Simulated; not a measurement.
```yaml
crystal:
  periodic: [false, false, false]
  atoms:
    - {symbol: Ta, position_ang: [0.003273, -0.010918, -1.591721]}
    - {symbol: N, position_ang: [-0.000384, 0.002747, 0.189798]}
    - {symbol: Si, position_ang: [-0.003310, 0.016878, 1.944741]}
    - {symbol: C, position_ang: [1.331552, -1.156271, 2.555501]}
    - {symbol: C, position_ang: [-1.692401, -0.546466, 2.545273]}
    - {symbol: C, position_ang: [0.348043, 1.767483, 2.530232]}
    - {symbol: H, position_ang: [2.324535, -0.846695, 2.191149]}
    - {symbol: H, position_ang: [1.366443, -1.179887, 3.657698]}
    - {symbol: H, position_ang: [1.146721, -2.182918, 2.200112]}
    - {symbol: H, position_ang: [-1.741180, -0.553257, 3.647172]}
    - {symbol: H, position_ang: [-2.485779, 0.122655, 2.174747]}
    - {symbol: H, position_ang: [-1.916823, -1.565115, 2.189373]}
    - {symbol: H, position_ang: [1.327826, 2.116011, 2.165529]}
    - {symbol: H, position_ang: [-0.418293, 2.467537, 2.159721]}
    - {symbol: H, position_ang: [0.356165, 1.824486, 3.631727]}
    - {symbol: C, position_ang: [2.049007, 0.373631, -2.159622]}
    - {symbol: Si, position_ang: [2.911326, 1.623474, -1.056480]}
    - {symbol: H, position_ang: [2.599998, -0.587526, -2.104443]}
    - {symbol: H, position_ang: [2.059939, 0.701205, -3.220459]}
    - {symbol: H, position_ang: [2.024554, 2.806291, -0.811657]}
    - {symbol: H, position_ang: [3.239966, 1.000290, 0.259899]}
    - {symbol: H, position_ang: [4.180324, 2.149343, -1.657929]}
    - {symbol: C, position_ang: [-1.356966, 1.560165, -2.173068]}
    - {symbol: Si, position_ang: [-2.868350, 1.689104, -1.067527]}
    - {symbol: H, position_ang: [-0.803865, 2.520725, -2.131154]}
    - {symbol: H, position_ang: [-1.648007, 1.391400, -3.231218]}
    - {symbol: H, position_ang: [-3.438249, 0.329577, -0.798971]}
    - {symbol: H, position_ang: [-2.492687, 2.308665, 0.237852]}
    - {symbol: H, position_ang: [-3.966025, 2.507101, -1.679471]}
    - {symbol: C, position_ang: [-0.681403, -1.980522, -2.146219]}
    - {symbol: Si, position_ang: [-0.037361, -3.344638, -1.029662]}
    - {symbol: H, position_ang: [-1.789578, -1.976832, -2.097910]}
    - {symbol: H, position_ang: [-0.396751, -2.161827, -3.204006]}
    - {symbol: H, position_ang: [1.429760, -3.168214, -0.780894]}
    - {symbol: H, position_ang: [-0.746686, -3.306869, 0.283620]}
    - {symbol: H, position_ang: [-0.215307, -4.710835, -1.621725]}
basis:
  gaussian: {orbitals: def2-TZVP, initial_orbitals: start.molden}
hamiltonian: {xc: pbe0, dispersion: d4}
scf: {omitted_lower_state_checks: [starts]}
output: {orbitals: {seedname: orbitals}}
```

The file start.molden holds the orbitals of an earlier run on this structure, at another level or in another basis.

```sh
$ dft run in.yaml --threads 4 --pin off --events-out ev --progress --plain --max-ram 6963MiB
```

Question: Does this run fit into the memory that it is given?

Answer: No. It has 549 basis functions, and the program plans for 6.86 GiB where 6.79 GiB are given.

Cost: the PBE0-D4/def2-TZVP single point behind this (36 atoms in its input) lasted 18 s of wall time on 4 threads of Arm Neoverse V1. The host was shared, and the program was a development build.
